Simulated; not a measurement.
One composition, many first guesses: HfF(OH)3. Multiplicity 1 throughout.

Method: PBE0/def2-TZVP with def2 ECPs, restricted.

```tsv
	start	first stationary point	final structure	point group	ΔE (kcal/mol)
A	trigonal monopyramidal, O at the apex	minimum	same bonds, tetrahedral	C3	0.0
B	square pyramidal with the centre at the apex	minimum	same bonds, tetrahedral	C3	0.0
C	square planar, trans F/O, O/O	minimum	same bonds, tetrahedral	C3	0.0
D	seesaw, trans F/O	minimum	same bonds, tetrahedral	C3	0.0
E	square planar, trans F/O, O/O	minimum	same bonds, tetrahedral	C3	0.0
F	square pyramidal with the centre at the apex	minimum	same bonds, tetrahedral	C3	0.0
G	tetrahedral	first-order saddle (C3v; tetrahedral; against the end: another conformation or arrangement)	same bonds, tetrahedral	C3	0.0
```

A symmetric start tends to keep its symmetry and may stop on a saddle point; such points were followed down their imaginary modes. ΔE is the electronic energy of the final structure above the lowest one found. Bonds are judged by distance (1.2 times the sum of covalent radii, 1.32 for bridging hydrogen, 1.5 where pieces are held stiffly; atoms across a flat four-ring of two O, N, S or halogen bridges, and doubly bridged s-block atoms, are not joined). An optimiser finds the nearest stationary point, so a lower structure may exist.
Spin–orbit coupling is left out, which matters for heavy atoms.
